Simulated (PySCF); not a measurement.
Cartesian coordinates in Å; atom numbers follow the order of the lines, from 1:
```xyz
7

As   -0.501   -0.277    1.868
Se   -1.987    1.003    0.552
Sb   -0.948    1.076   -1.775
Sb    0.405   -1.445   -1.753
Se   -0.243   -2.238    0.580
Sb    1.814    0.944   -1.038
Se    1.552    0.835    1.497
```

Geometry: PBE0-D3(BJ)/def2-SVP; GIAO absolute shieldings from PySCF 2.14.0 with density-fitted response routines, gas phase, scalar relativity only through the core potential, averaged over equivalent atoms.

At wB97X-D/pcSseg-1 (def2-TZVP on Sb) (314 basis functions, 8.5 min wall time (7.4 min CPU) on 1 thread of an AMD EPYC, shared host):
```csv
atoms,σ (ppm)
As1,602.4
Se2/Se5/Se7,1103.0
```

What do these become at PBE0/pcSseg-1 (def2-TZVP on Sb)?

Answers


| atoms | σ at PBE0/pcSseg-1 (def2-TZVP on Sb) | change |
| --- | --- | --- |
| As1 | 605.5 | +3.1 |
| Se2/Se5/Se7 | 1000.4 | -102.6 |

The largest change is at Se2/Se5/Se7 (selenium bonded to As, Sb). Cost: 314 basis functions, 7.5 min wall time (6.2 min CPU) on 1 thread of an AMD EPYC, shared host.

Sb is described by an effective core potential, so it has no shielding of its own here; spin–orbit effects on the atoms bonded to it, which can be large, are absent, and the values of these neighbours are rough. Relativistic effects, spin–orbit coupling among them, are left out; they matter for As, Se and for the light atoms bonded to it.
